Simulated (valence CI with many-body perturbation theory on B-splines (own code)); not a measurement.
# Md XXI: calculated level list

Method: relativistic CI+MBPT: three valence electrons over a frozen Dirac-Fock core [Xe] 4f14 5d10, radial functions for each j: 8 s, 8 p, 9 d, 9 f, 6 g, 3 h, 2 i, with the one-electron correlation potential Σ1 (screened to all orders), the two-electron term Σ2, the three-electron term Σ3, Breit, model QED; selected single and double excitations, second order for the rest, scaled by the run's own slope (own B-spline code, finite nucleus).

No measured spectrum was set against this ion. As an estimate, terms of the open shell hold to a few per cent of their energy, and close levels can change places; configurations with another count of f electrons can be misplaced by thousands of cm⁻¹. Core correlation moves these levels by up to 11000 cm⁻¹, and in measured spectra 5 to 20 % of such shifts remained as error; rates that hang on mixing are uncertain with them.

Levels 46 to 68 of 68, with energies above the lowest level, (5f5/2 6s^2) J=5/2. "Leading %" is the weight of the configuration and term that name the level; weights of strongly mixed levels are sums over their largest components and can fall short. In the jj column 3d3/2^4 stands for four electrons in 3d with j = 3/2. Lifetimes count E1, E2, E3, M1 and M2 decay at the calculated energies, and are blank where another channel may lead or the interval is too uncertain; long ones can be off by a factor of two.

| No. | Configuration | Term | J | E (cm⁻¹) | Leading % | Lifetime | g | Leading jj |
| --- | --- | --- | --- | --- | --- | --- | --- | --- |
| 46 | 5f3 | 4G° | 7/2 | 336680 | 64 | 332 ns | 1.064 | 5f5/2^2 5f7/2 (90 %) |
| 47 | 5f3 | 2H° | 11/2 | 343580 | 44 | 35.6 ns | 1.078 | 5f5/2^2 5f7/2 (78 %) |
| 48 | 5f3 | 4D° | 3/2 | 344290 | 41 | 47.0 ns | 1.064 | 5f5/2^2 5f7/2 (81 %) |
| 49 | 5f3 | 4D° | 1/2 | 344360 | 52 | 214 ns | 0.314 | 5f5/2^2 5f7/2 (96 %) |
| 50 | 5f3 | 4D° | 5/2 | 345000 | 40 | 52.4 ns | 1.152 | 5f5/2^2 5f7/2 (90 %) |
| 51 | 5f3 | 2K° | 13/2 | 345600 | 61 | 158 ns | 0.997 | 5f5/2 5f7/2^2 (72 %) |
| 52 | 5f3 | 4F° | 9/2 | 346180 | 42 | 82.8 ns | 1.155 | 5f5/2 5f7/2^2 (52 %) |
| 53 | 5f3 | 4G° | 9/2 | 354040 | 50 | 156 ns | 1.078 | 5f5/2 5f7/2^2 (82 %) |
| 54 | 5f3 | 2G° | 7/2 | 355440 | 47 | 94.6 ns | 1.044 | 5f5/2 5f7/2^2 (95 %) |
| 55 | 5f3 | 2L° | 15/2 | 355820 | 53 | 15.5 μs | 1.057 | 5f5/2 5f7/2^2 (49 %) |
| 56 | 5f3 | 2H° | 11/2 | 358110 | 72 | 147 ns | 1.056 | 5f5/2 5f7/2^2 (72 %) |
| 57 | 5f3 | 2D° | 3/2 | 358580 | 34 | 45.2 ns | 1.228 | 5f5/2 5f7/2^2 (86 %) |
| 58 | 5f3 | 2D° | 5/2 | 364350 | 73 | 62.4 ns | 1.184 | 5f5/2 5f7/2^2 (94 %) |
| 59 | 5f3 | 2H° | 9/2 | 368270 | 59 | 43.2 ns | 1.035 | 5f5/2 5f7/2^2 (72 %) |
| 60 | 5f3 | 4G° | 11/2 | 368940 | 51 | 65.7 ns | 1.130 | 5f5/2 5f7/2^2 (88 %) |
| 61 | 5f3 | 2P° | 1/2 | 369050 | 52 | 31.7 ns | 0.346 | 5f5/2 5f7/2^2 (95 %) |
| 62 | 5f3 | 4D° | 7/2 | 370420 | 83 | 84.5 ns | 1.368 | 5f5/2 5f7/2^2 (59 %) |
| 63 | 5f3 | 2I° | 13/2 | 372940 | 89 | 41.6 ns | 1.061 | 5f5/2 5f7/2^2 (97 %) |
| 64 | 5f3 | 2D° | 3/2 | 374850 | 45 | 18.8 ns | 1.020 | 5f5/2 5f7/2^2 (90 %) |
| 65 | 5f3 | 2L° | 17/2 | 376460 | 100 | 4.50 ms | 1.057 | 5f5/2 5f7/2^2 (100 %) |
| 66 | 5f3 | 2F° | 5/2 | 380180 | 50 | 22.6 ns | 1.014 | 5f5/2 5f7/2^2 (94 %) |
| 67 | 5f3 | 2K° | 15/2 | 382300 | 56 | 1.04 μs | 1.051 | 5f7/2^3 (74 %) |
| 68 | 5f3 | 2G° | 9/2 | 383280 | 58 | 45.9 ns | 1.120 | 5f7/2^3 (76 %) |

The calculation behind this took 3 min of wall time on one thread of Intel Xeon at 2.3 GHz. The host was shared with other jobs, which can slow a run.
